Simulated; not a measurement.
Reactions of CH₅AlO₂S, SMILES `C[O][Al]([OH])[SH]`.

Computed with an electronic-structure code on PBE0-D4/def2-TZVP structures; ΔE is electronic, products minus reactants. CCSD(T)/CBS adds triple-zeta CCSD(T) − MP2 to the extrapolated MP2 energy (def2 sets, frozen cores). This one scheme is used for every species. Elements past krypton have def2 core potentials. For Br, Cd outer-core shells are correlated without core-valence functions, which leaves a few kJ/mol of doubt a bond. Scalar relativity is left out up to krypton. Each species was taken in one conformer, which may not be the lowest.

(1) Order these by ΔE at CCSD(T)/CBS, lowest first. (An estimate is asked.)
A. `C[O][Al]([OH])[SH]` + CH₄ → `C[O][Al]([CH3])[OH]` + H₂S
B. `C[O][Al]([OH])[SH]` + `[NH2][AlH][Br]` → `C[O][Al]([SH])[Br]` + `[NH2][AlH][OH]`
C. `C[O][Al]([OH])[SH]` + `C[CH2][Cd][NH2]` → `C[CH2][Al]([SH])[O]C` + `[NH2][Cd][OH]`
D. `C[O][Al]([OH])[SH]` + `N=CCl` → `C[O][Al]([OH])[Cl]` + `N=CS`
E. `C[O][Al]([OH])[SH]` + `CB(S)Br` → `CSB(C)Br` + `[OH][Al]([OH])[SH]`
F. `C[O][Al]([OH])[SH]` + `FB(F)F` → `C[O][Al]([F])[SH]` + `OB(F)F`
G. `C[O][Al]([OH])[SH]` + `C[SiH](O)F` → `C[O][Al]([OH])[OH]` + `C[SiH](F)S`
H. `C[O][Al]([OH])[SH]` + `C[SiH](F)[SiH2]F` → `C[O][Al]([OH])[F]` + `C[SiH](F)[SiH2]S`

Largest T1 diagnostic: 0.016, for `[NH2][Cd][OH]`.

## Answers

(1) D (-0.76 eV), E (-0.66 eV), F (-0.45 eV), H (-0.11 eV), B (-0.03 eV), G (+0.21 eV), C (+1.03 eV), A (+1.14 eV).

Wall-clock times of runs on species here: PBE0-D4/def2-TZVP vibrational analysis (19 runs), 1.7 s to 4 min each. They ran on 2 to 4 threads of various AMD EPYC, Arm Neoverse and Intel Xeon processors (where recorded), plus one NVIDIA H100 GPU for one of the runs. Some shared hosts and GPUs; development build.
